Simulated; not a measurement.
Removal energies from the francium ion Fr13+, [Xe] 4f14 5d6, by Delta-SCF beside the eigenvalue of the level emptied. All-electron calculation, scalar-relativistic Kohn-Sham, PBE, spin-polarised, spherical densities, finite nucleus; Fermi nuclear charge, rms radius of each element as measured or else 0.836 A^(1/3) + 0.57 fm. Program: a radial shooting solver on a logarithmic mesh with Libxc functionals. Open shells are filled with parallel spins first.

| removed from | final configuration | Delta-SCF (eV) | -eigenvalue (eV) |
|---|---|---|---|
| 5d | [Xe] 4f14 5d5 | 269.96 | 258.77 |
| 5p | [Kr] 4d10 4f14 5s2 5p5 5d6 | 364.33 | 351.85 |
| 5s | [Kr] 4d10 4f14 5s1 5p6 5d6 | 447.37 | 433.77 |
| 4f | [Xe] 4f13 5d6 | 488.74 | 466.59 |

Run times: 5 timed runs behind this took 0.35 to 0.37 s of wall time each (median 0.36 s), on one thread (processor not recorded).
